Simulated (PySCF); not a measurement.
C4H8N2SSi.
Cartesian coordinates in Å at the PBE0-D3(BJ)/def2-SVP level; atoms count from 1:
```xyz
16
C4H8N2SSi angstrom
C      2.5354    0.0336    0.6797
S      1.9379   -1.6505    1.0524
Si     0.3155   -1.7571   -0.3097
N     -0.8235   -0.4384    0.0490
C     -1.5461    0.3170   -0.8592
C     -2.3254    1.1629   -0.1134
N     -2.1100    0.9564    1.2236
C     -1.2205    0.0031    1.2891
H      2.9003    0.1065   -0.3542
H      1.7480    0.7793    0.8559
H      3.3703    0.2263    1.3659
H      0.6984   -1.5379   -1.7326
H     -0.3074   -3.0921   -0.1085
H     -1.4362    0.1880   -1.9337
H     -3.0269    1.9152   -0.4725
H     -0.7985   -0.4165    2.2035
```

Computed with TDDFT PBE0/def2-SVPD, vertical, gas phase, core orbitals frozen in the response in PySCF 2.14.0, density-fitted response routines.

Frontier orbitals with the atoms that hold most of them (Löwdin shares over 4%, at most four atoms; ? is withheld):

| orbital | ε (eV) | atoms |
| --- | --- | --- |
| LUMO+2 | 0.26 | Si3 21%, S2 16%, H12 9%, N4 8% |
| LUMO+1 | -0.08 | S2 36%, Si3 17%, C1 14%, H13 7% |
| LUMO | -0.22 | ? |
| HOMO | ? | ? |
| HOMO-1 | -7.50 | S2 61%, C1 9%, N7 8%, Si3 8% |
| HOMO-2 | -7.87 | N7 59%, C6 9%, S2 8%, C8 8% |
| HOMO-3 | -8.27 | N7 31%, N4 28%, C6 11%, C8 8% |

Give the leading atoms of the HOMO.

C5 (bonded to C, N and H) 29%; C6 (bonded to C, N and H) 24%; C8 (bonded to 2 N and H) 20%; N4 (bonded to 2 C and Si) 10%. By element: carbon 74% or more, nitrogen 10% or more.

Which atoms hold the LUMO, and with what shares?

S2 (bonded to C and Si) 22%; Si3 (bonded to N, S and 2 H) 21%; C8 (bonded to 2 N and H) 9%; N4 (bonded to 2 C and Si) 8%.

What is the HOMO energy, and the HOMO–LUMO gap?

ε(HOMO) = -6.80 eV; the gap is 6.58 eV (0.2419 hartree).

The HOMO–LUMO gap is 6.58 eV. Where does the response calculation put the lowest singlet, and from which orbitals?

S1 is at 5.69 eV (f = 0.013), 0.90 eV below the gap, made of HOMO→LUMO (88%). Without the coupling terms of the response equations the lowest excitation would equal the gap.

One configuration dominates each of S1 and S2. Which, and how do the shares of the two leading atoms of either orbital change from the occupied to the empty one?

- S1 (5.69 eV, f 0.013), HOMO→LUMO (88%): C5 29% → at most 9%, C6 24% → at most 9%, S2 at most 10% → 22%, Si3 at most 10% → 21%
- S2 (5.78 eV, f 0.0019), HOMO→LUMO+1 (75%): C5 29% → at most 8%, C6 24% → at most 8%, S2 at most 10% → 36%, Si3 at most 10% → 17%

One conformer stands for the species.

The TDDFT PBE0/def2-SVPD run behind this (16 atoms in its input) took 54 s of wall time on one thread (processor not recorded).
